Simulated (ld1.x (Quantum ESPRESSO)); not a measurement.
## Building the RRKJ potential for Th (BLYP, fully relativistic).

* Element: Th (Z = 90)
* Generator: ld1.x (Quantum ESPRESSO) 7.5
* Type: norm-conserving RRKJ (Kleinman–Bylander form)
* Functional: BLYP
* Relativity: fully relativistic
* Frozen core: [Xe] 4f14 5d10
* Valence charge: 12
* Reference configuration: 5f0 6s2 6p6 6d2 7s0 7p0 (charge +2)
* Partial waves: 6p (bound): rc 1.90 bohr; 6d (bound): rc 3.40 bohr; 5f (bound, empty): rc 2.10 bohr; 6s (bound): rc 2.55 bohr
* Local potential: the s channel
* Core correction: none
* rho0: 0.01

Open shells are filled in proportion to 2j + 1 (rel_dist='average').

All-electron outer shells of the reference configuration (BLYP, scalar-relativistic, ld1.x):

```csv
shell,level (eV),outermost node (bohr),outermost maximum (bohr)
5p,-203.32,0.42,0.73
5d,-103.65,0.44,0.83
6s,-58.68,0.81,1.40
6p,-35.96,0.92,1.67
5f,-16.45,0.46,1.15
7s,-15.08,1.80,3.28
6d,-14.79,1.12,2.34
7p,-10.36,2.21,4.16
```

(1) Does the generator finish with these settings?

Results:

(1) No. ld1.x (Quantum ESPRESSO) 7.5 stopped with "compute_phi: phi has nodes before r_c": the RRKJ expansion in Bessel functions gave a pseudo-wave with a node inside its radius. Before that it printed "This function has    1 nodes for 0 < r <    1.916".

Time and hardware: the calculation behind this lasted 0.22 s of wall time on one thread (processor not recorded).
